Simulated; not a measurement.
All-electron atom: Cf79+ in [Ar] 3d1. Calculated with a radial shooting solver on a logarithmic mesh with Libxc functionals: scalar-relativistic Kohn-Sham, PBEsol, spin-polarised, spherical densities, finite nucleus; open shells are filled with parallel spins first (spin-orbit coupling, left out, can overturn this in heavy ions); Fermi nuclear charge, rms radius 5.84 fm (estimated from 0.836 A^(1/3) + 0.57 fm).

Unscreened Slater integrals over Kohn-Sham orbitals (eV). They are taken over the spin-up orbitals. Empty in this configuration: 4s.

F0(3d,3d): 209.29
F2(3d,3d): 108.51
F4(3d,3d): 70.288
F0(3d,3p): 194.81
F2(3d,3p): 93.284
G1(3d,3p): 98.753
G3(3d,3p): 66.465
F0(3d,3s): 197.64
G2(3d,3s): 82.279
F0(3d,2p): 264.11
F2(3d,2p): 80.838
G1(3d,2p): 76.950
G3(3d,2p): 44.289
F0(3d,4s): 124.34
G2(3d,4s): 12.629
F0(3p,3p): 186.83
F2(3p,3p): 92.660
F0(3p,3s): 188.71
G1(3p,3s): 122.70
F0(3p,2p): 247.97
F2(3p,2p): 64.124
G0(3p,2p): 26.187
G2(3p,2p): 28.921
F0(3p,4s): 121.89
G1(3p,4s): 13.211
F0(3s,3s): 191.12
F0(3s,2p): 248.99
G1(3s,2p): 26.813
F0(3s,4s): 122.48
G0(3s,4s): 10.183
F0(2p,2p): 507.32
F2(2p,2p): 237.65
F0(2p,4s): 141.38
G1(2p,4s): 8.2419
F0(4s,4s): 100.14

Derived for the open shells (J is the average intra-shell exchange parameter used in DFT+U). 3d: Racah B = F2/49 - 5 F4/441 = 1.418 eV, C = 35 F4/441 = 5.578 eV, C/B = 3.93, F4/F2 = 0.648, J = (F2 + F4)/14 = 12.77 eV.

Time and hardware: the calculation behind this took 0.13 s of wall time on one thread (processor not recorded).
